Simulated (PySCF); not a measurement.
C₃H₃N₂, SMILES C1=C[N]N=C1 (connectivity only; charge and spin as stated), charge -1, multiplicity 1. Atoms are numbered in the order given.

```xyz
8

C      0.0000     0.0000    -1.1751
C      0.0000     1.0969    -0.2922
N      0.0000     0.6783     0.9913
N      0.0000    -0.6783     0.9913
C      0.0000    -1.0969    -0.2922
H      0.0000     0.0000    -2.2676
H      0.0000     2.1666    -0.5264
H      0.0000    -2.1666    -0.5264
```
Charge -1, spin multiplicity 1.

Coordinates come from a r2SCAN-D4/def2-SVPD optimisation. The multiplicity is an assumed one; other spin states were not compared. The isomer is the one that the SMILES or the coordinates give; other isomers of the formula were not compared.

Calculation: PBE/def2-SVPD run with PySCF.

Atomic charges (e):

```tsv
atom	meta-Löwdin	IAO
C1	___	-0.33
C2	-0.14	-0.16
N3	-0.31	-0.32
N4	-0.31	-0.32
C5	-0.14	-0.16
H6	___	0.10
H7	___	0.10
H8	___	0.10
```

Q: Fill in the missing entries. (The exact figures need the calculation; the answer reports its results.)

A: 
- C1, meta-Löwdin: -0.28
- H6, meta-Löwdin: 0.06
- H7, meta-Löwdin: 0.06
- H8, meta-Löwdin: 0.06
